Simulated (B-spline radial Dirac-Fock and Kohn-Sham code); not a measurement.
# Rn⁷⁺: non-radiative channels of the 4p3/2 vacancy

System: the Rn⁷⁺ ion in the configuration [Xe] 4f14 5d10 6s1.

Model: one-electron (LDA, Dirac) transition rates at Dirac-Fock energies. Program: an atomic code on a B-spline grid. Kinetic energies are configuration averages from the vacuum level; the two-hole energies are estimated from single-hole states.

```
transition  kinetic energy (eV)  width (meV)  share (%)
   N3-N5O3                11.68         1340       20.8
   N3-N4O4                66.29          153        2.4
   N3-N4O5                70.86          249        3.8
   N3-N5O4                95.17         1090       16.8
   N3-N5O5                100.4         1320       20.4
   N3-N5P1                142.6          108        1.7
   N3-N6N7                207.1         80.9        1.3
   N3-N6O1                    –         72.9        1.1
   N3-N7O1                    –          165        2.6
   N3-N7O2                289.7          140        2.2
   N3-N6O3                317.4          479        7.4
   N3-N7O3                324.3          584        9.0
   N3-N6O5                406.0         77.1        1.2
   N3-N7O5                413.0         98.4        1.5
   N3-O3O4                506.5         66.5        1.0
   N3-O3O5                512.3         89.8        1.4
```

A dash stands for an energy that rests on an unreliable hole state.

Coster-Kronig rates are the weakest part of this model and often come out 1.5 to 2.5 times too large. The listed channels hold 95 % of the non-radiative rate. Summed by principal shells, of 6.46 eV in all: NNO 90.3 %, NOO 5.3 %, NNP 2.3 %, NNN 2.1 %.

Values without a named source are computed, but for edge energies of neutral atoms, which are taken from tables.
